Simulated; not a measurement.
AsBH6 (SMILES B.[AsH3]) moved off its minimum; all values from the program, cores frozen in correlated methods.
(charge 0, multiplicity 1)
```xyz
8

B      0.4496     1.4016     0.8908
H      1.7054     1.1071     1.0439
H      0.1630     2.3135     0.3187
H     -0.2659     1.3267     1.9791
As    -0.1054    -0.2599    -0.1727
H      0.5403    -0.5086    -1.5713
H     -1.5858    -0.4725    -0.5637
H     -0.0083    -1.7080     0.3563
```

Task: Give the forces (eV/Å), the total energy and the dipole at CCSD(T)/cc-pVTZ.

Result: 
```csv
atom,Fx,Fy,Fz
B1,1.226,-2.198,3.311
H2,-1.505,0.564,-0.118
H3,-0.417,1.810,-1.630
H4,1.013,-0.194,-1.312
As5,-0.838,-1.227,-1.067
H6,-0.357,0.172,0.795
H7,0.540,0.340,-0.001
H8,0.339,0.734,0.022
```
Energy -2262.7134 hartree, dipole 3.89 D.
